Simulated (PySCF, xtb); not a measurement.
tert-butylamine (C4H11N), SMILES CC(C)(C)N. Atoms are numbered in the order given.

```xyz
16

C      0.7275     1.3399     0.0000
C     -0.0183    -0.0059     0.0000
C      0.3508    -0.8029    -1.2540
C      0.3508    -0.8029     1.2540
N     -1.4786     0.1627     0.0000
H      1.8226     1.2062     0.0000
H      0.4612     1.9322     0.8919
H      0.4612     1.9322    -0.8919
H     -0.1854    -1.7640    -1.2654
H      1.4338    -0.9983    -1.2975
H      0.0726    -0.2473    -2.1658
H     -0.1854    -1.7640     1.2654
H      0.0726    -0.2473     2.1658
H      1.4338    -0.9983     1.2975
H     -1.7508     0.7200     0.8129
H     -1.7508     0.7200    -0.8129
```
Charge 0, spin multiplicity 1.

The structure is a stationary point at r2SCAN-D4/def2-SVP. One conformer was computed; it need not be the lowest.

These are C-PCM-M06-2X/def2-SVP in PySCF values and carry that method's errors.

The values are the electrostatic part of the solvation free energy, E(continuum) − E(gas) at the gas-phase geometry, in a cavity of scaled van der Waals radii (PySCF's table); cavitation and dispersion terms are not included. In vacuum the orbital gap is 10.28 eV. The dipole moment in vacuum is 1.24 D.

Computed values in water (ε = 78.36), dimethylsulfoxide (ε = 46.83), toluene (ε = 2.37):
```
solvent                ε  ΔG(elec) (kcal/mol)  dipole (D)  gap (eV)
-----------------  -----  -------------------  ----------  --------
water              78.36                 -3.9        1.72     10.57
dimethylsulfoxide  46.83                 -3.9        1.71     10.57
toluene             2.37                 -2.2        1.48     10.44
```

For comparison, GFN2-xTB/ALPB(water) (xtb, at the GFN2-xTB geometry, all terms of that model) gives -2.0 kcal/mol.
